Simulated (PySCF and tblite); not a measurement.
The numbers below are computed, except where a source is named.
System: C8H8O, numbered as in [CH:1]1=[CH:2][C@H:3]2[C@H:4]3[CH:5]=[CH:6][C@@H:7]1[O:8][C@@H:9]23.

Motion: Cope rearrangement (breaking C3–C4, making C1–C6). GFN2-xTB gives an electronic barrier of 11.4 kcal/mol.

Problem. What does CAM-B3LYP/pcSseg-1 + D3(BJ) give on PBE0-D3(BJ)/def2-SVP geometries?

Solution. A barrier of 11.4 kcal/mol, 0.1 above the tight-binding barrier (from unrounded values) and, with GFN2-xTB thermal terms, ΔG‡(298 K) = 10.4 kcal/mol and k = 1.5×10⁵ s⁻¹ (1 equivalent path).

Problem. And the level of the geometries itself, PBE0-D3(BJ)/def2-SVP?

Solution. 9.9 kcal/mol.

Programs: tblite and PySCF.

The run behind this (17 atoms in its input) needed 4.7 min of wall time on one thread of Arm Neoverse V1, with a peak memory of 1 GiB. The host was shared with other jobs.
